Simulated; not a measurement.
Input (B2PLYP/def2-TZVP):

Input:
```yaml
crystal:
  periodic: [false, false, false]
  atoms:
    - {symbol: Lu, position_ang: [0.00000000, 0.00000000, 0.00000000]}
basis:
  gaussian:
    orbitals: def2-TZVP
hamiltonian:
  xc: {name: B2PLYP}
magnetization: {spin_polarized: true, initial_magnetization: 1}
correlation: {electrons: outside_noble_gas}
scf: {lower_state_search: full}
```

End of the output:

```
mean field evaluation 16: about -33598.3112 eV, gradient 1.7e-4 eV
mean field evaluation 32: about -33599.0417 eV, gradient 1.7e-6 eV
mean field evaluation 64: about -33599.0411 eV, gradient 6.6e-2 eV
mean field evaluation 96: about -33599.0417 eV, gradient 1.8e-6 eV
mean field evaluation 128: about -33598.8866 eV, gradient 5.8e0 eV
mean field evaluation 160: about -33599.0305 eV, gradient 2.2e-1 eV
mean field evaluation 192: about -33598.3112 eV, gradient 1.8e-5 eV
mean field evaluation 224: about -33598.3069 eV, gradient 3.2e-1 eV
mean field evaluation 256: about -33599.0346 eV, gradient 6.0e-2 eV
mean field evaluation 288: about -33599.0400 eV, gradient 3.2e-2 eV
mean field -33599.04167729 eV, -1234.7420073920 hartree, gradient 1.2e-6 eV, S^2 0.773475; 18 other end points of the search recorded, 0 dependent functions left out
20 core orbitals not correlated
reference -33599.04176596 eV, -1234.7420106505 hartree; 2, 1 occupied and 74, 75 virtual orbitals, 675 factors
second order -1.02735587 eV of doubles, -0.00000000 eV of singles
Total energy: -33599.31915204 eV, -1234.7522044011 hartree
```
